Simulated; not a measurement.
One change: `CN(C)N[SiH3]` becomes `CN(C)[SiH2]S`.

PBE0-D4/def2-TZVP geometries, multiplicity 1. Each molecule was computed in one conformer, which needn't be the lowest.

| property | `CN(C)N[SiH3]` |
| --- | --- |
| HOMO–LUMO gap (PBE/def2-TZVPP) / eV | 4.68 |
| size of the dipole moment (PBE/def2-TZVPP) / D | 0.69 |
| LUMO energy (PBE0/def2-TZVPP) / eV | 0.48 |
| HOMO–LUMO gap (ωB97M-V/def2-TZVPP) / eV | 10.80 |
| HOMO–LUMO gap (PBE0/def2-TZVPP) / eV | 6.89 |
| HOMO energy (B3LYP/def2-TZVPP) / eV | -6.20 |

Problem. Give the same properties after the change, and the shifts. (An estimate is asked.)

Solution. The calculation gave: 
| property | `CN(C)[SiH2]S` | shift |
| --- | --- | --- |
| HOMO–LUMO gap (PBE/def2-TZVPP) / eV | 4.84 | 0.16 |
| size of the dipole moment (PBE/def2-TZVPP) / D | 1.95 | 1.26 |
| LUMO energy (PBE0/def2-TZVPP) / eV | 0.39 | -0.09 |
| HOMO–LUMO gap (ωB97M-V/def2-TZVPP) / eV | 10.84 | 0.04 |
| HOMO–LUMO gap (PBE0/def2-TZVPP) / eV | 6.96 | 0.07 |
| HOMO energy (B3LYP/def2-TZVPP) / eV | -6.36 | -0.16 |

With PBE0 the HOMO falls by 0.16 eV and the LUMO falls by 0.09 eV, so the gap widens by about 0.07 eV. PBE moves the HOMO by -0.28 eV and ωB97M-V by -0.07 eV. Dipoles are sizes alone; their direction can turn.

B3LYP here is the variant with VWN-RPA as its local correlation; programs differ in this.

Positive LUMOs are unbound, so they and the gaps depend on the basis.

Wall times of runs on species here (14 to 15 atoms): PBE0-D4/def2-TZVPP single point (2 runs), 3.5 to 4 s each; B97M-V/def2-TZVPP single point, 11 s; wB97M-V/def2-TZVPP single point (2 runs), 14 to 16 s each; PBE0-D4/def2-TZVP relaxation (2 runs), 31 to 35 s each; PBE0-D4/def2-TZVP vibrational analysis, 3.4 min. They ran on 4 threads of Arm Neoverse V2. The hosts were shared with other jobs. The program was a development build.
